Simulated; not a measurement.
Cf13+, 85 electrons, occupied as [Xe] 4f14 5d10 5f4 6s1 6p2 (not the ground configuration). All-electron calculation, scalar-relativistic Kohn-Sham, PBEsol, spin-polarised, spherical densities, finite nucleus; open shells are filled with parallel spins first (spin-orbit coupling, left out, can overturn this in heavy ions); Fermi nuclear charge, rms radius 5.84 fm (estimated from 0.836 A^(1/3) + 0.57 fm). Program: a radial shooting solver on a logarithmic mesh with Libxc functionals.

Normalised radial functions P(r) = r R(r), r in bohr:

r,5p up
0.002131,0.0239
0.00282,0.0367
0.003761,0.0567
0.004976,0.0856
0.006637,0.1285
0.008781,0.1860
0.01171,0.2618
0.0155,0.3459
0.02067,0.4233
0.02735,0.4519
0.03648,0.3760
0.04826,0.1515
0.06437,-0.2157
0.08517,-0.5489
0.1136,-0.5740
0.1503,-0.1020
0.2005,0.6257
0.2674,0.8538
0.3538,0.1458
0.4718,-0.9959
0.6243,-1.4994
0.8327,-1.1072
1.102,-0.4715
1.469,-0.1053
1.944,-0.0116
2.593,-0.0004
3.431,0.0000

5p up: eigenvalue -493.45 eV, 3 radial nodes at r = 0.0548, 0.157, 0.367 bohr, <r> = 0.659 bohr, 90 % of the charge inside 0.932 bohr.

The run behind this took 0.29 s of wall time on one thread (processor not recorded).
